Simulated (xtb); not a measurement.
cyclopentasilane (H₁₀Si₅), singlet, geometry from GFN2-xTB.

Here is a job for xtb.
```
$ xtb mol.xyz --gfn 0 --alpb dmso --json

# file mol.xyz
15

Si     0.89417552     1.27504538     1.23383194
Si     1.84705489    -0.65518290     0.32696139
Si     0.23760211    -1.69522418    -1.00879286
Si    -1.70023993    -0.39230054    -0.95029712
Si    -1.27859856     1.46770474     0.39832196
H      0.89674347     1.22968577     2.70132679
H      1.69637423     2.46618182     0.93006335
H      2.33852119    -1.55641725     1.37625952
H      3.05646552    -0.34046095    -0.44354549
H     -0.02599594    -3.06728188    -0.55816686
H      0.71891426    -1.87649521    -2.38377269
H     -2.84572076    -1.16314357    -0.45121847
H     -2.12116492     0.00564146    -2.29909414
H     -1.45003107     2.71786551    -0.35222064
H     -2.26402256     1.58382923     1.48001450
```

**Question.** What total energy does xtb with GFN0-xTB with ALPB(dmso) give?

**Answer.** -14.5970 Eh

**Question.** Predict the HOMO-LUMO gap from GFN0-xTB with ALPB(dmso).

**Answer.** 1.80 eV

**Question.** Predict the partial charges in atom order from GFN0-xTB with ALPB(dmso).

**Answer.** Si1 0.27, Si2 0.27, Si3 0.27, Si4 0.27, Si5 0.27, H6 -0.13, H7 -0.13, H8 -0.13, H9 -0.13, H10 -0.13, H11 -0.13, H12 -0.13, H13 -0.13, H14 -0.13, H15 -0.13
